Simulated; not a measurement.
The gradient vanishes at this geometry of Sb(Me)3 (point group C3v).

```xyz
13

Sb    -0.0569     0.0274     1.1978
C      0.1737    -1.8429     0.0934
H      1.1047    -2.3365     0.4006
H      0.2032    -1.6422    -0.9854
H     -0.6699    -2.5076     0.3202
C      1.5057     1.0768     0.0897
H      2.4889     0.6958     0.3949
H      1.4571     2.1498     0.3163
H      1.3710     0.9229    -0.9888
C     -1.6856     0.7690    -0.0545
H     -2.6021     0.2073     0.1673
H     -1.4294     0.6498    -1.1153
H     -1.8604     1.8305     0.1638
```
Charge 0, spin multiplicity 1.

Question: A frequency calculation with PBE/def2-TZVP with def2 ECPs, unrestricted follows. What does it show?

Answer: Minimum. Modes (cm⁻¹): 105, 117, 118, 163, 163, 177, 491, 494, 494, 676, 698, 698 (the lowest ones). No other multiplicity that converged ends lower. At this point <S²> = 0.00. Spin–orbit coupling is left out, which matters for heavy atoms.
